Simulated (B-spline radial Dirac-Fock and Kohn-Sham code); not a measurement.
# X-ray scattering factor of Cs⁺

System: the Cs⁺ ion, [Kr] 4d10 5s2 5p6.

The run's input, task.json:

```json
{"items": [{
  "Z": 55,
  "q": 1,
  "cfg": [[1, 0, 2], [2, 0, 2], [2, 1, 6], [3, 0, 2], [3, 1, 6], [3, 2, 10], [4, 0, 2], [4, 1, 6], [4, 2, 10], [5, 0, 2], [5, 1, 6]],
  "A": 133,
  "rrms": 4.8041,
  "do": ["scatter"],
  "s": [0.0, 0.04, 0.05, 0.06, 0.07, 0.09, 0.12, 0.15, 0.18, 0.23, 0.29, 0.37, 0.46, 0.58, 0.73, 0.92, 1.15, 1.45, 1.83, 2.3, 2.89, 3.64, 4.58],
  "pz": [0, 0.1, 0.2, 0.3, 0.4, 0.5, 0.6, 0.8, 1.0, 1.2, 1.4, 1.6, 1.8, 2.0, 2.5, 3.0, 4.0, 5.0, 7.0, 10.0, 15.0, 20.0, 30.0, 40.0, 60.0, 100.0],
  "hv_scatter": [2000, 5000, 8047.8, 10000, 30000, 100000, 200000, 500000]
}]}
```

Run with: `python xray_run.py task.json out`

Calculated with an atomic code on a B-spline grid, using relativistic Hartree-Fock (Dirac-Fock) wave functions, averaged over the configuration. f₀ is the Fourier transform of the spherical electron density, S the Waller-Hartree incoherent function, and s = sin θ/λ. The electron scattering factor follows from the Mott-Bethe formula f_e = 0.023934 Å⁻¹·(Z − f₀)/s².

```
s (Å⁻¹)      f₀       S  f_e (Å)  tabulated f₀
      0  54.000   0.000        –        54.003
   0.04  53.407   0.639   23.823        53.408
   0.05  53.084   0.976   18.344        53.083
   0.06  52.698   1.367   15.306        52.696
   0.07  52.254   1.804   13.413        52.252
   0.09  51.216   2.776   11.180        51.214
   0.12  49.377   4.355    9.345        49.377
   0.15  47.345   5.956    8.143        47.348
   0.18  45.262   7.518    7.194        45.265
   0.23  41.936  10.004    5.911        41.934
   0.29  38.424  12.720    4.717        38.419
   0.37  34.529  15.722    3.579        34.538
   0.46  30.856  18.429    2.731        30.859
   0.58  26.693  21.589    2.014        26.666
   0.73  22.578  25.217    1.456        22.580
   0.92  19.003  29.242    1.018        19.060
   1.15  16.188  33.040    0.702        16.194
   1.45  13.299  36.509    0.475        13.234
   1.83  10.071  39.683    0.321        10.107
    2.3   7.264  42.651    0.216         7.353
   2.89   5.526  45.364    0.142         5.455
   3.64   4.489  47.755    0.091         4.380
   4.58   3.461  49.720    0.059         3.550
```

Tabulated f₀: the analytical fit of Waasmaier and Kirfel, Acta Cryst. A51, 416 (1995). These are calculations too.

f₀ starts at the number of electrons, 54, and has fallen to half at s ≈ 0.57 Å⁻¹. The sum of ⟨r²⟩ over the electrons is 51.22 bohr². For an ion f_e diverges as s goes to zero, because of the net charge.
